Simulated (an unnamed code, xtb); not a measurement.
# C2H6FGaS: which of two isomers lies lower

Structure I: `[CH3][GaH][C@@H](F)S`, a singlet. Structure II: `[CH3][Ga]([SH])[CH2]F`, a singlet. Both are isolated molecules in the gas phase, relaxed with B3LYP/def2-SVP; the shapes shown needn't be the lowest conformers.

I (Å):

```xyz
11

C    -1.2247   -1.2254    2.6850
C     1.3828    0.1201    0.8932
F     2.0891    0.3426    2.0738
Ga   -0.6032   -0.0461    1.2276
S     1.8428   -1.4473    0.0967
H    -2.2169   -1.6510    2.4714
H    -1.3077   -0.6300    3.6112
H    -0.5093   -2.0397    2.8759
H    -1.5634    0.7830    0.2911
H     1.6204    0.9448    0.2034
H     2.9300   -1.0420   -0.6082
```

II (Å):

```xyz
11

C    -1.6268   -0.1194    0.3616
C    -2.2867   -3.5870    0.4001
F    -3.5651   -3.1639    0.7577
Ga   -1.0871   -2.0057    0.1362
S     0.9944   -2.5580   -0.4688
H    -2.1416    0.0107    1.3267
H    -0.7692    0.5672    0.3150
H    -2.3401    0.1519   -0.4341
H     1.4496   -1.2851   -0.5321
H    -1.8959   -4.2518    1.1921
H    -2.3556   -4.1921   -0.5225
```

Problem. Estimate E(II) − E(I) at the level CCSD(T)/def2-SVP + ΔMP2/def2-TZVPP.

Solution. Calculated at CCSD(T)/def2-SVP + ΔMP2/def2-TZVPP: E(II) − E(I) = −34.3 kcal/mol, so structure II lies lower.

How the difference moves with the method:

```csv
level,geometry,E(II) − E(I) (kcal/mol),departure from the last row (kcal/mol),"job, with rough time for the two"
B3LYP/def2-SVP,B3LYP/def2-SVP,−33.8,+0.5,"optimisation, 14 min"
HF/def2-SVP,B3LYP/def2-SVP,−37.3,−3.0,part of the CCSD(T) run
MP2/def2-SVP,B3LYP/def2-SVP,−35.0,−0.7,part of the CCSD(T) run
CCSD(T)/def2-SVP,B3LYP/def2-SVP,−34.4,−0.1,single point
CCSD(T)/def2-SVP + ΔMP2/def2-TZVPP,B3LYP/def2-SVP,−34.3,,"single point, 2.6 min"
```

As drawn, II has 1 Ga–S, 1 C–H in place of 1 C–S, 1 Ga–H.

The levels shown agree on the order. The largest departure from CCSD(T)/def2-SVP + ΔMP2/def2-TZVPP is that of HF/def2-SVP, 3.0 kcal/mol. A small imaginary or near-zero mode remains, so no thermal terms are given. Levels run at GFN2-xTB geometries aren't shown. The last row adds to CCSD(T) the change of the MP2 difference between the two basis sets, here +0.1 kcal/mol.

The correlated steps freeze 17 core orbitals; the filled d shell of Ga is correlated, in a basis made for valence electrons. Codes used: unnamed code, xtb 6.7.1; the last row on 2 threads of AMD EPYC (Zen 3) on a shared host.

Wall-clock times with 11 atoms in the input: unnamed code (10 runs), 1.9 s to 8.9 min each. They ran on 2 threads of AMD EPYC (Zen 3). Each time covers all that its run computed. The machines were shared, so the times are rough. The unnamed code was a development build.
